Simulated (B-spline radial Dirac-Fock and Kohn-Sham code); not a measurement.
**Run log: Mt**

ΔSCF core binding energies without Breit or QED terms, calculated with a radial B-spline solver. Keys: rel is the Hamiltonian (dirac, or spin-free x2c and nr, where L3 and M5 stand for the whole 2p and 3d shells), method is hf or an exchange,correlation pair (spin-unpolarised, also for the hole states), nuc the nuclear model, radius_factor scales its radius, rmax is the box in bohr, h the logarithmic mesh step, order the B-spline order, points the quadrature points per cell, c_factor scales the speed of light, and damp, ndamp, maxit and tol steer the iteration. The run stops when the commutator error falls below 10·tol·max(1, Z/10), or the numerical noise floor, and the energy has settled to about 1e-8 Ha; the virial ratio is −V/T.

Input (task.json):

```json
{"items": [{"Z": 109, "q": 0, "cfg": [[1, 0, 2], [2, 0, 2], [2, 1, 6], [3, 0, 2], [3, 1, 6], [3, 2, 10], [4, 0, 2], [4, 1, 6], [4, 2, 10], [4, 3, 14], [5, 0, 2], [5, 1, 6], [5, 2, 10], [5, 3, 14], [6, 0, 2], [6, 1, 6], [6, 2, 7], [7, 0, 2]], "A": 277, "rrms": 6.0196, "do": "settings", "holes": ["K", "L3", "M5"],
  "settings": [{"rel": "dirac", "method": "hf", "nuc": "fermi", "radius_factor": 1.0, "rmax": 45.0, "h": 0.3, "order": 8, "points": 10, "c_factor": 0.4276, "maxit": 97, "damp": 0.5, "ndamp": 3, "tol": 1e-08}]}]}
```

Command: `python xray2_run.py task.json out`

Ground-state iterations:

```
iter   energy (Ha)        error
   1   -49919.40792084  3.50e+01
   2   -49811.44964380  8.39e+00
   3   -50621.55654227  2.43e+00
   4   -50655.14111159  1.07e+00
   5   -50537.31964516  1.26e+00
   6   -50625.20303100  1.34e+00
   7   -50647.52539931  6.98e-01
   8   -50656.55594474  2.75e-01
   9   -50658.81920232  9.58e-02
  10   -50659.15028670  3.29e-02
  11   -50659.19218004  3.18e-03
  12   -50659.19243225  1.21e-03
  13   -50659.19245777  2.46e-04
  14   -50659.19245925  3.23e-05
  15   -50659.19245929  1.04e-06
```

The ground state converged in 15 iterations, with total energy -50659.19246 Ha, virial ratio 1.32891 and highest orbital energy -5.60 eV. ΔSCF binding energies: K (1s) 130393.4 eV, L3 (2p3/2) 33645.4 eV, M5 (3d5/2) 5209.8 eV.

Q: One setting is unsound. Which, and why?

A: c_factor makes c so small that Zα exceeds 1, so any numbers that come out have no meaning. With the default settings (Dirac Hartree-Fock): The ground state converged in 10 iterations, with total energy -43925.67539 Ha, virial ratio 1.72252 and highest orbital energy -9.55 eV. ΔSCF binding energies: K (1s) 178677.9 eV, L3 (2p3/2) 25644.6 eV, M5 (3d5/2) 5744.8 eV.
